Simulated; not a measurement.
The numbers below are computed, except where a source is named.
Species: Ra58+. Configuration: [Ar] 3d10 4s2. Level of theory: scalar-relativistic Kohn-Sham, PBE, spin-polarised, spherical densities, point nucleus (a radial shooting solver on a logarithmic mesh with Libxc functionals).

Radial electron density D(r) = 4 pi r^2 rho(r):

```
   r/bohr * D(r) (the largest magnitude, 166, reaches the edge; | marks zero)
0.0005693 |  *
0.0006419 |  *
0.0007237 |   *
0.0008095 |   *
0.0009127 |    *
 0.001029 |     *
  0.00116 |      *
 0.001308 |       *
 0.001463 |         *
  0.00165 |          *
  0.00186 |            *
 0.002097 |              *
 0.002365 |                *
 0.002666 |                   *
 0.002982 |                     *
 0.003362 |                        *
 0.003791 |                          *
 0.004274 |                             *
 0.004819 |                                *
  0.00539 |                                  *
 0.006078 |                                     *
 0.006853 |                                      *
 0.007726 |                                        *
 0.008711 |                                        *
 0.009744 |                                        *
  0.01099 |                                        *
  0.01239 |                                       *
  0.01397 |                                     *
  0.01575 |                                    *
  0.01761 |                                   *
  0.01986 |                                   *
  0.02239 |                                    *
  0.02525 |                                       *
  0.02846 |                                          *
  0.03209 |                                              *
   0.0359 |                                                  *
  0.04047 |                                                     *
  0.04563 |                                                      *
  0.05145 |                                                    *
  0.05801 |                                                 *
  0.06489 |                                             *
  0.07316 |                                         *
  0.08249 |                                       *
    0.093 |                                        *
   0.1049 |                                           *
   0.1173 |                                              *
   0.1322 |                                              *
   0.1491 |                                           *
   0.1681 |                                    *
   0.1895 |                          *
    0.212 |                  *
    0.239 |           *
   0.2695 |       *
   0.3039 |    *
   0.3426 |   *
   0.3863 | *
   0.4321 |*
   0.4872 *
   0.5493 *
   0.6193 *
   0.6983 *
    0.781 *
   0.8806 *
```

D(r) has 3 maxima, at r = 0.00921, 0.0449, 0.127 bohr, and minima at 0.0188, 0.0838 bohr, inside which lie 1.87, 11.03 electrons.

The run behind this took 0.2 s on one thread (processor not recorded).
